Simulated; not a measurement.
Born–Oppenheimer molecular dynamics of CH$_{2}$BNO (6 atoms, charge 0, multiplicity 1). It starts from a relaxed structure.

The calculation used an electronic-structure code, RKS B3LYP-D4/def2-SVP.

```json
{
  "ensemble": "NVE (velocity Verlet)",
  "time step": "0.25 fs",
  "steps asked": "250",
  "starting velocities drawn for": "400 K",
  "seed": "17449"
}
```

Frames 1.25 fs apart, positions in Å, forces in eV/Å.

Velocities at 37.5 fs (Å/ps):

```
B 3.79 -0.72 2.49
O -0.85 1.67 0.96
C -0.39 0.68 -1.21
N 0.93 -2.40 -0.18
H -15.93 -13.09 -24.77
H -19.52 19.55 -0.17
```

```xyz
6
Properties=species:S:1:pos:R:3:forces:R:3 time_fs=37.5 energy_less_start_eV=0.091 T=224
B -0.556 0.729 -0.216 0.53 -0.27 1.33
O 0.340 0.138 0.678 -0.12 -0.06 -0.59
C 0.839 -1.016 0.353 0.64 -1.30 -0.16
N 1.296 -2.057 0.070 -0.48 1.20 0.39
H -0.871 0.121 -1.147 -0.26 -0.48 -1.08
H -0.961 1.756 0.146 -0.30 0.90 0.12
6
Properties=species:S:1:pos:R:3:forces:R:3 time_fs=38.75 energy_less_start_eV=0.052 T=300
B -0.551 0.728 -0.213 -0.36 0.00 0.44
O 0.339 0.141 0.679 0.00 -0.20 -0.56
C 0.839 -1.016 0.352 0.70 -1.43 -0.18
N 1.296 -2.059 0.070 -0.58 1.42 0.44
H -0.892 0.103 -1.183 0.14 0.15 -0.02
H -0.986 1.786 0.146 0.09 0.05 -0.12
6
Properties=species:S:1:pos:R:3:forces:R:3 time_fs=40 energy_less_start_eV=0.097 T=212
B -0.547 0.727 -0.208 -1.12 0.29 -0.32
O 0.338 0.142 0.680 0.16 -0.40 -0.53
C 0.840 -1.017 0.350 0.58 -1.14 -0.08
N 1.297 -2.060 0.070 -0.52 1.30 0.40
H -0.911 0.086 -1.221 0.47 0.62 0.81
H -1.011 1.816 0.144 0.44 -0.66 -0.29
6
Properties=species:S:1:pos:R:3:forces:R:3 time_fs=41.25 energy_less_start_eV=0.165 T=81
B -0.544 0.726 -0.204 -1.59 0.49 -0.80
O 0.337 0.144 0.680 0.32 -0.64 -0.49
C 0.842 -1.021 0.348 0.28 -0.49 0.09
N 1.296 -2.060 0.071 -0.32 0.85 0.28
H -0.923 0.079 -1.246 0.65 0.85 1.26
H -1.029 1.837 0.139 0.65 -1.07 -0.34
6
Properties=species:S:1:pos:R:3:forces:R:3 time_fs=42.5 energy_less_start_eV=0.183 T=47
B -0.543 0.726 -0.201 -1.72 0.56 -1.02
O 0.337 0.145 0.679 0.46 -0.85 -0.47
C 0.844 -1.024 0.346 -0.10 0.37 0.31
N 1.296 -2.058 0.072 -0.04 0.21 0.11
H -0.926 0.084 -1.253 0.69 0.85 1.35
H -1.037 1.841 0.128 0.71 -1.14 -0.29
6
Properties=species:S:1:pos:R:3:forces:R:3 time_fs=43.75 energy_less_start_eV=0.135 T=140
B -0.545 0.727 -0.200 -1.51 0.47 -0.95
O 0.336 0.145 0.678 0.53 -0.99 -0.46
C 0.845 -1.028 0.345 -0.48 1.19 0.51
N 1.295 -2.057 0.073 0.25 -0.44 -0.07
H -0.918 0.102 -1.240 0.59 0.65 1.10
H -1.035 1.830 0.113 0.62 -0.87 -0.14
6
Properties=species:S:1:pos:R:3:forces:R:3 time_fs=45 energy_less_start_eV=0.070 T=264
B -0.549 0.728 -0.199 -0.95 0.24 -0.55
O 0.337 0.144 0.677 0.51 -1.00 -0.46
C 0.846 -1.030 0.344 -0.72 1.70 0.63
N 1.295 -2.055 0.075 0.44 -0.88 -0.18
H -0.901 0.129 -1.211 0.35 0.23 0.46
H -1.024 1.806 0.096 0.36 -0.28 0.10
6
Properties=species:S:1:pos:R:3:forces:R:3 time_fs=46.25 energy_less_start_eV=0.067 T=270
B -0.554 0.730 -0.200 -0.13 -0.05 0.18
O 0.337 0.142 0.675 0.41 -0.88 -0.44
C 0.847 -1.029 0.344 -0.73 1.71 0.61
N 1.295 -2.055 0.076 0.47 -0.94 -0.20
H -0.880 0.159 -1.176 -0.01 -0.39 -0.53
H -1.008 1.778 0.081 -0.01 0.55 0.38
6
Properties=species:S:1:pos:R:3:forces:R:3 time_fs=47.5 energy_less_start_eV=0.136 T=138
B -0.559 0.732 -0.200 0.67 -0.26 0.96
O 0.339 0.140 0.672 0.23 -0.63 -0.40
C 0.846 -1.027 0.345 -0.51 1.19 0.46
N 1.295 -2.056 0.076 0.33 -0.62 -0.11
H -0.859 0.184 -1.149 -0.37 -0.99 -1.54
H -0.992 1.758 0.071 -0.35 1.31 0.62
6
Properties=species:S:1:pos:R:3:forces:R:3 time_fs=48.75 energy_less_start_eV=0.165 T=81
B -0.563 0.733 -0.199 1.02 -0.31 1.25
O 0.340 0.136 0.670 0.02 -0.28 -0.31
C 0.845 -1.023 0.346 -0.12 0.29 0.21
N 1.296 -2.057 0.077 0.07 -0.03 0.04
H -0.842 0.194 -1.144 -0.52 -1.19 -1.89
H -0.980 1.757 0.070 -0.48 1.52 0.70
6
Properties=species:S:1:pos:R:3:forces:R:3 time_fs=50 energy_less_start_eV=0.097 T=212
B -0.566 0.734 -0.196 0.79 -0.18 0.77
O 0.341 0.133 0.667 -0.19 0.09 -0.19
C 0.843 -1.019 0.347 0.31 -0.70 -0.05
N 1.297 -2.058 0.078 -0.19 0.58 0.20
H -0.834 0.187 -1.166 -0.39 -0.81 -1.28
H -0.976 1.778 0.080 -0.33 1.02 0.56
6
Properties=species:S:1:pos:R:3:forces:R:3 time_fs=51.25 energy_less_start_eV=0.039 T=325
B -0.568 0.735 -0.192 0.30 0.07 -0.08
O 0.342 0.130 0.664 -0.38 0.44 -0.07
C 0.842 -1.016 0.349 0.67 -1.51 -0.27
N 1.298 -2.059 0.079 -0.38 1.02 0.32
H -0.831 0.169 -1.206 -0.16 -0.16 -0.18
H -0.976 1.813 0.098 -0.05 0.13 0.29
```

Of the whole run (62 fs, mean temperature of the second half 188 K): The conserved energy stayed within 0.094 meV per atom of its start (net change 0.053 meV per atom), so the integration is sound. Over the second half the temperature averaged 0.47 of the 400 K drawn at the start: a run that starts near a minimum puts about half its kinetic energy into the potential. A run of 0.062 ps of so small a system gives no equilibrium averages.

The run took 4.8 min on 1 thread of Arm Neoverse V1 (shared host), peak memory 0.11 GiB.
